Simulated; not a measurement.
Results of a calculation; reference values are marked as such.
Ionisation of Cm3+, [Rn] 5f7, to Cm4+, [Rn] 5f6, under several functionals. Scalar-relativistic Kohn-Sham, spin-unpolarised, spherical densities, finite nucleus; a radial shooting solver on a logarithmic mesh with Libxc functionals.

| functional | E(Cm3+) (hartree) | Exc (hartree) | IE (eV) | -e(HOMO) (eV) | <r> HOMO (bohr) | IE error (eV) |
|---|---|---|---|---|---|---|
| TASK exchange with Perdew-Wang LDA correlation | -31199.1975 | -505.4252 | 37.781 | 30.043 | 1.184 | +0.081 |
| XLYP | -31200.5699 | -511.7278 | 38.159 | 30.533 | 1.202 | +0.459 |
| exchange-only LDA | -31172.4598 | -483.7385 | 36.886 | 29.291 | 1.205 | -0.814 |
| LDA (Slater exchange, VWN5 correlation) | -31182.6584 | -494.0206 | 38.622 | 30.972 | 1.199 | +0.922 |
| OLYP | -31207.7390 | -519.2968 | 38.676 | 30.973 | 1.193 | +0.976 |
| B86b exchange with PBE correlation | -31199.6859 | -510.8905 | 38.378 | 30.728 | 1.199 | +0.678 |

NIST Atomic Spectra Database: 37.7 eV (semi-empirical). Closest: TASK exchange with Perdew-Wang LDA correlation. The Delta-SCF values span 1.79 eV, the total energies 35.28 hartree. The highest occupied level is 5f. Spin polarisation and multiplet splitting are left out, so open shells lie too high by an amount that depends on their filling. Spin-orbit splitting is averaged out at the scalar-relativistic level.

Beside tabulated values, note that spin-unpolarised runs miss the spin-polarisation part of the exchange energy of open shells, and scalar-relativistic runs lack spin-orbit coupling.

Cost: 12 timed runs behind this took 0.18 to 0.23 s of wall time each (median 0.2 s), on one thread (processor not recorded).
